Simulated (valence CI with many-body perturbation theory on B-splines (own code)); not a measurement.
## E1 line list for Es LXVII

Computed by configuration interaction combined with many-body perturbation theory (CI+MBPT): five valence electrons over a frozen Dirac-Fock core [Ar] 3d10, a basis of 11 s, 11 p, 10 d, 8 f, 5 g, 2 h functions for each j, with the one-electron correlation potential Σ1 (screened to all orders), the two-electron term Σ2, the three-electron term Σ3, Breit, model QED; selected single and double excitations, second order for the rest, scaled by the run's own slope (own B-spline code, finite nucleus).

The last digits are not significant, and no measured levels were compared; by estimate large intervals hold to a few tenths of a per cent, small ones and those within an open d or f shell to about a per cent. Among the levels kept, up to 2100 cm⁻¹ of a level comes from second order outside the variational space, and about a tenth of that is noise between levels of different J, which matters for small intervals.

Lines 151 to 200 of 519 in falling wavelength, among levels below 1435.0 eV, chosen from the strongest by gf and those to the six lowest levels. Wavelengths and rates use the calculated energies. Electric multipoles are in the length gauge, E1 and E2 with the static RPA response of the core. Weak lines are less certain than strong ones. Lines between different terms over intervals too small for the method are left out, as are lines whose strength nearly cancels. Where a level lies close to another of its J and parity, the split of strength between their lines is uncertain. The highest levels of a list are the least certain.

Levels are named by their leading jj configuration (3d3/2^4 stands for four electrons in 3d with j = 3/2), which in mixed levels can hold well under half, so a name can repeat and another be missing. Letters in brackets count levels of one name in rising energy.

```
λ vac (Å)                               Upper                               Lower   A (s⁻¹)  S (a.u.)
    38.58     (4s^2 4p1/2 4d5/2 4f5/2) J=11/2  (4s^2 4p1/2 4p3/2 4f7/2) J=9/2 [b]  6.66e+10  2.26e-02
    37.85  (4s 4p1/2^2 4p3/2 4f7/2) J=5/2 [b]  (4s 4p1/2^2 4p3/2 4d5/2) J=5/2 [a]  1.22e+11  1.95e-02
    37.68  (4s^2 4p1/2 4p3/2 4d5/2) J=7/2 [a]          (4s^2 4p1/2 4p3/2^2) J=5/2  2.64e+09  5.59e-04
    37.66  (4s^2 4p1/2 4p3/2 4d5/2) J=3/2 [a]          (4s^2 4p1/2 4p3/2^2) J=1/2  6.85e+09  7.22e-04
    37.40          (4s 4p1/2^2 4d5/2^2) J=5/2  (4s 4p1/2^2 4p3/2 4d5/2) J=3/2 [b]  4.82e+11  7.48e-02
    37.39  (4s 4p1/2^2 4p3/2 4d5/2) J=3/2 [a]          (4s 4p1/2^2 4p3/2^2) J=3/2  3.28e+11  3.39e-02
    37.39  (4s 4p1/2^2 4d3/2 4d5/2) J=7/2 [b]  (4s 4p1/2^2 4p3/2 4d3/2) J=5/2 [b]  2.36e+11  4.88e-02
    37.03  (4s 4p1/2^2 4d3/2 4d5/2) J=5/2 [b]  (4s 4p1/2^2 4p3/2 4d3/2) J=5/2 [b]  2.18e+11  3.29e-02
    36.99      (4s^2 4p1/2 4d5/2 4f5/2) J=9/2      (4s^2 4p1/2 4p3/2 4f5/2) J=9/2  8.49e+10  2.12e-02
    36.88          (4s 4p1/2^2 4d5/2^2) J=9/2  (4s 4p1/2^2 4p3/2 4d5/2) J=7/2 [b]  5.98e+11  1.48e-01
    36.76  (4s^2 4p1/2 4d3/2 4f5/2) J=7/2 [b]  (4s 4p1/2^2 4p3/2 4d5/2) J=5/2 [b]  7.49e+11  1.47e-01
    36.73          (4s 4p1/2^2 4d5/2^2) J=3/2  (4s 4p1/2^2 4p3/2 4d5/2) J=5/2 [b]  2.67e+11  2.61e-02
    36.69          (4s^2 4p3/2^2 4d5/2) J=1/2                (4s^2 4p3/2^3) J=3/2  4.90e+11  2.39e-02
    36.69          (4s^2 4p1/2 4d5/2^2) J=3/2      (4s^2 4p1/2 4p3/2 4d5/2) J=1/2  7.39e+11  7.20e-02
    36.58          (4s 4p1/2^2 4d5/2^2) J=7/2  (4s 4p1/2^2 4p3/2 4d5/2) J=5/2 [b]  1.03e+12  1.98e-01
    36.55      (4s^2 4p1/2 4d3/2 4d5/2) J=7/2      (4s^2 4p1/2 4p3/2 4d3/2) J=7/2  2.51e+11  4.83e-02
    36.53  (4s 4p1/2^2 4d3/2 4d5/2) J=7/2 [a]      (4s 4p1/2^2 4p3/2 4d3/2) J=7/2  1.40e+11  2.69e-02
    36.49  (4s^2 4p1/2 4p3/2 4d5/2) J=3/2 [a]          (4s^2 4p1/2 4p3/2^2) J=5/2  8.08e+10  7.75e-03
    36.48  (4s^2 4p1/2 4d3/2 4f5/2) J=3/2 [a]          (4s^2 4p1/2 4d3/2^2) J=3/2  1.74e+11  1.67e-02
    36.46      (4s 4p1/2 4p3/2^2 4d5/2) J=1/2        (4s 4p1/2 4p3/2^3) J=3/2 [a]  4.12e+11  1.97e-02
    36.37          (4s^2 4p1/2 4d5/2^2) J=5/2  (4s^2 4p1/2 4p3/2 4d5/2) J=3/2 [b]  7.68e+11  1.09e-01
    36.35          (4s^2 4p1/2 4d5/2^2) J=7/2  (4s^2 4p1/2 4p3/2 4d5/2) J=7/2 [b]  1.16e+11  2.20e-02
    36.34          (4s 4p1/2^2 4d5/2^2) J=3/2  (4s 4p1/2^2 4p3/2 4d5/2) J=3/2 [b]  4.74e+11  4.49e-02
    36.27  (4s^2 4p1/2 4p3/2 4f5/2) J=5/2 [b]  (4s^2 4p1/2 4p3/2 4d3/2) J=3/2 [b]  1.26e+11  1.78e-02
    36.22  (4s^2 4p1/2 4p3/2 4f5/2) J=5/2 [a]  (4s^2 4p1/2 4p3/2 4d3/2) J=5/2 [b]  1.05e+11  1.47e-02
    36.21  (4s 4p1/2^2 4d3/2 4d5/2) J=5/2 [b]  (4s 4p1/2^2 4p3/2 4d3/2) J=3/2 [b]  3.31e+11  4.65e-02
    36.19          (4s^2 4p1/2 4d5/2^2) J=9/2  (4s^2 4p1/2 4p3/2 4d5/2) J=7/2 [b]  1.94e+12  4.55e-01
    36.18  (4s^2 4p1/2 4p3/2 4d5/2) J=5/2 [a]          (4s^2 4p1/2 4p3/2^2) J=5/2  5.03e+11  7.05e-02
    36.14      (4s^2 4p1/2 4d3/2 4d5/2) J=9/2      (4s^2 4p1/2 4p3/2 4d3/2) J=7/2  2.77e+11  6.46e-02
    36.12      (4s 4p1/2^2 4d3/2 4d5/2) J=1/2  (4s 4p1/2^2 4p3/2 4d3/2) J=1/2 [b]  7.56e+11  3.52e-02
    36.09          (4s^2 4p1/2 4d5/2^2) J=7/2  (4s^2 4p1/2 4p3/2 4d5/2) J=5/2 [b]  2.20e+12  4.08e-01
    35.99  (4s^2 4p1/2 4d5/2 4f5/2) J=7/2 [b]  (4s^2 4p1/2 4p3/2 4f5/2) J=5/2 [c]  1.20e+12  2.21e-01
    35.97  (4s 4p1/2^2 4d3/2 4d5/2) J=3/2 [b]  (4s 4p1/2^2 4p3/2 4d3/2) J=3/2 [b]  3.80e+11  3.50e-02
    35.97          (4s 4p1/2^2 4d5/2^2) J=3/2      (4s 4p1/2^2 4p3/2 4d5/2) J=1/2  6.47e+11  5.94e-02
    35.95          (4s^2 4p1/2 4d5/2^2) J=5/2  (4s^2 4p1/2 4p3/2 4d5/2) J=7/2 [b]  2.88e+11  3.96e-02
    35.92      (4s 4p1/2^2 4d3/2 4d5/2) J=9/2      (4s 4p1/2^2 4p3/2 4d3/2) J=7/2  1.96e+11  4.48e-02
    35.92     (4s^2 4p1/2 4d5/2 4f5/2) J=11/2      (4s^2 4p1/2 4p3/2 4f5/2) J=9/2  1.55e+12  4.25e-01
    35.88  (4s^2 4p1/2 4p3/2 4f5/2) J=5/2 [b]  (4s^2 4p1/2 4p3/2 4d3/2) J=5/2 [b]  1.89e+11  2.58e-02
    35.81          (4s 4p1/2^2 4d5/2^2) J=9/2  (4s 4p1/2^2 4p3/2 4d5/2) J=7/2 [a]  1.24e+12  2.80e-01
    35.80          (4s^2 4p1/2 4d5/2^2) J=3/2  (4s^2 4p1/2 4p3/2 4d5/2) J=5/2 [b]  1.84e+11  1.67e-02
    35.67  (4s^2 4p1/2 4p3/2 4d5/2) J=3/2 [a]          (4s^2 4p1/2 4p3/2^2) J=3/2  6.80e+11  6.10e-02
    35.66          (4s 4p1/2^2 4d5/2^2) J=1/2  (4s 4p1/2^2 4p3/2 4d5/2) J=3/2 [b]  1.24e+12  5.56e-02
    35.66      (4s^2 4p1/2 4d3/2 4d5/2) J=7/2  (4s^2 4p1/2 4p3/2 4d3/2) J=5/2 [a]  3.62e+11  6.48e-02
    35.66  (4s 4p1/2^2 4d3/2 4d5/2) J=7/2 [a]  (4s 4p1/2^2 4p3/2 4d3/2) J=5/2 [a]  3.89e+11  6.96e-02
    35.66  (4s^2 4p1/2 4d5/2 4f5/2) J=7/2 [a]  (4s^2 4p1/2 4p3/2 4f5/2) J=5/2 [b]  1.41e+11  2.53e-02
    35.61  (4s 4p1/2^2 4p3/2 4d5/2) J=5/2 [a]          (4s 4p1/2^2 4p3/2^2) J=5/2  7.30e+11  9.76e-02
    35.54      (4s^2 4p1/2 4d3/2 4d5/2) J=5/2  (4s^2 4p1/2 4p3/2 4d3/2) J=3/2 [a]  3.01e+11  4.00e-02
    35.52      (4s^2 4p1/2 4d5/2 4f5/2) J=9/2  (4s^2 4p1/2 4p3/2 4f5/2) J=7/2 [b]  5.49e+11  1.21e-01
    35.51      (4s^2 4p1/2 4d5/2 4f5/2) J=5/2  (4s^2 4p1/2 4p3/2 4f5/2) J=5/2 [b]  1.73e+11  2.30e-02
    35.48      (4s^2 4p1/2 4d5/2 4f5/2) J=5/2  (4s^2 4p1/2 4p3/2 4f5/2) J=3/2 [a]  3.69e+11  4.89e-02
```

Cost: the run behind this took 7.2 min (wall time) on one thread of Intel Xeon Platinum 8259CL (Skylake/Cascade Lake). The host was shared with other jobs.
